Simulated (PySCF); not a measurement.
C5H9NO.
Atom-mapped SMILES: `[CH3:1][N:2]([CH3:3])/[CH:4]=[CH:5]/[CH:6]=[O:7]` (hydrogens: H8, H9, H10 on C1; H11, H12, H13 on C3; H14 on C4; H15 on C5; H16 on C6)

The same species was optimised twice, with GFN2-xTB and with PBE0-D3(BJ)/def2-SVP (PySCF), and the same property calculations (PySCF, gas phase) were run on both structures.

| coordinate | GFN2-xTB | PBE0-D3(BJ)/def2-SVP | change |
| --- | --- | --- | --- |
| C5–C6 (Å) | 1.435 | 1.453 | +0.018 |
| C4=C5 (Å) | 1.357 | 1.365 | +0.008 |
| N2–C4 (Å) | 1.339 | 1.345 | +0.006 |
| N2–C3 (Å) | 1.439 | 1.441 | +0.002 |
| C1–N2 (Å) | 1.441 | 1.440 | -0.001 |
| C6=O7 (Å) | 1.217 | 1.216 | -0.001 |
| C1–N2–C3 (°) | 116.1 | 118.1 | +2.0 |
| C1–N2–C4 (°) | 121.8 | 120.0 | -1.8 |
| C4–C5–C6 (°) | 119.1 | 118.4 | -0.7 |
| N2–C4–C5 (°) | 128.6 | 128.0 | -0.6 |
| C5–C6–O7 (°) | 126.1 | 125.7 | -0.4 |
| C3–N2–C4 (°) | 121.3 | 121.1 | -0.2 |
| C1–N2–C4–C5 (°) | -2 | -2 | 0 |
| C4–C5–C6–O7 (°) | 0 | 0 | 0 |

Rotational constants: A = 6428, B = 1347, C = 1130 MHz (GFN2-xTB) against A = 6298, B = 1351, C = 1129 MHz (PBE0-D3(BJ)/def2-SVP).

On the GFN2-xTB structure: HOMO (eV) -6.09 [PBE0/pcSseg-1]; LUMO (eV) -0.71 [PBE0/pcSseg-1]; dipole (D) 5.93 [PBE0/pcSseg-1]; GIAO shielding of C1/C3 (mean) (ppm) 145.3 [PBE0/pcSseg-1]; GIAO shielding of N2 (ppm) 167.9 [PBE0/pcSseg-1]; GIAO shielding of C4 (ppm) 32.5 [PBE0/pcSseg-1]; GIAO shielding of C5 (ppm) 86.9 [PBE0/pcSseg-1]; GIAO shielding of C6 (ppm) -1.0 [PBE0/pcSseg-1]; GIAO shielding of O7 (ppm) -223.2 [PBE0/pcSseg-1].

Task: What do these properties become on the PBE0-D3(BJ)/def2-SVP structure?

Result: 
```tsv
property	level	on GFN2-xTB	on PBE0-D3(BJ)/def2-SVP	change
HOMO (eV)	PBE0/pcSseg-1	-6.09	-6.10	-0.01
LUMO (eV)	PBE0/pcSseg-1	-0.71	-0.74	-0.03
dipole (D)	PBE0/pcSseg-1	5.93	5.75	-0.18
energy, GFN2-xTB geometry as zero (kcal/mol)	PBE0/pcSseg-1	0.0	-0.3	-0.3
GIAO shielding of C1/C3 (mean) (ppm)	PBE0/pcSseg-1	145.3	143.7	-1.6
GIAO shielding of N2 (ppm)	PBE0/pcSseg-1	167.9	167.9	0.0
GIAO shielding of C4 (ppm)	PBE0/pcSseg-1	32.5	30.3	-2.2
GIAO shielding of C5 (ppm)	PBE0/pcSseg-1	86.9	83.6	-3.3
GIAO shielding of C6 (ppm)	PBE0/pcSseg-1	-1.0	-1.6	-0.6
GIAO shielding of O7 (ppm)	PBE0/pcSseg-1	-223.2	-227.2	-4.0
```

The heavy atoms differ by 0.016 Å rms after alignment. Among bonds between heavy atoms C5–C6 changes most (+0.018 Å). Changes are differences of the printed values. Neither structure is proved a minimum here.

Shape of the structure used: `[CH3:1][N:2]([CH3:3])/[CH:4]=[CH:5]/[CH:6]=[O:7]`: C1–N2–C4–C5 -2°, C4–C5–C6–O7 0°.

Wall times with 16 atoms in the input: PBE0/pcSseg-1 NMR shielding (2 runs), 17 s each; PBE0-D3(BJ)/def2-SVP geometry optimisation, 83 s. They ran on one thread (processor not recorded). This isn't a like-for-like benchmark.
